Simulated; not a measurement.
The numbers below are computed, except where a source is named.
All-electron atom: Es II in [Rn] 5f11 7s1 (the NIST ground configuration).

Level of theory: scalar-relativistic Kohn-Sham, revPBE, spin-polarised, spherical densities, point nucleus; open shells are filled with parallel spins first (spin-orbit coupling, left out, can overturn this in heavy ions) (a radial shooting solver on a logarithmic mesh with Libxc functionals).

Energy parts (hartree):
total: -33831.4966
kinetic: 41334.4399
electron-nucleus: -87054.9761
Hartree: 12430.1498
exchange-correlation: -541.1101

Orbitals (lengths in bohr, moments of r in powers of bohr):
orbital  occ.  eigenvalue (hartree)      <r^2>
1s up       1             -5122.324  0.0002102
1s down     1             -5122.324  0.0002102
2s up       1             -985.8618   0.003112
2s down     1             -985.8612   0.003112
2p up       3             -794.0401   0.002917
2p down     3             -794.0394   0.002917
3s up       1             -254.7604    0.01999
3s down     1             -254.7457    0.01999
3p up       3             -202.4770    0.02219
3p down     3             -202.4612    0.02219
3d up       5             -162.6046    0.01861
3d down     5             -162.5922    0.01861
4s up       1             -67.75378    0.09081
4s down     1             -67.74437    0.09081
4p up       3             -50.75312     0.1086
4p down     3             -50.74545     0.1086
4d up       5             -35.56539     0.1175
4d down     5             -35.55673     0.1174
4f up       7             -20.10967     0.1117
4f down     7             -20.09563     0.1117
5s up       1             -15.68161     0.3728
5s down     1             -15.63773     0.3720
5p up       3             -10.26670     0.4820
5p down     3             -10.21027     0.4809
5d up       5              -5.10392     0.6530
5d down     5              -5.03783     0.6519
5f up       7              -0.43934      1.639
5f down     4              -0.37457      1.694
6s up       1              -2.40973      1.814
6s down     1              -2.34998      1.828
6p up       3              -1.16695      2.986
6p down     3              -1.12105      3.011
6d up       0              -0.24361      10.86
6d down     0              -0.20926      11.11
7s up       1              -0.35816      13.87
7s down     0              -0.32435      14.09
7p up       0              -0.19655      27.83

The highest occupied level is 7s up at -9.746 eV. For comparison, the ionisation energy in NIST's Atomic Spectra Database is 12.2 eV (semi-empirical). In exact Kohn-Sham theory the highest level is minus the ionisation energy, but local and semilocal functionals leave it too shallow, through self-interaction and a potential that decays too fast; potentials with the right tail come closer. Spin moment in Bohr magnetons: 4. The density falls to 0.001 e/bohr^3 at r = 4.37 bohr. Summed over all electrons, <r^2> = 67.87 bohr^2, which gives a Langevin (diamagnetic) susceptibility term of -53.8 x 10^-6 cm^3/mol.

Run time: the calculation behind this needed 0.56 s (wall time) on one thread (processor not recorded).
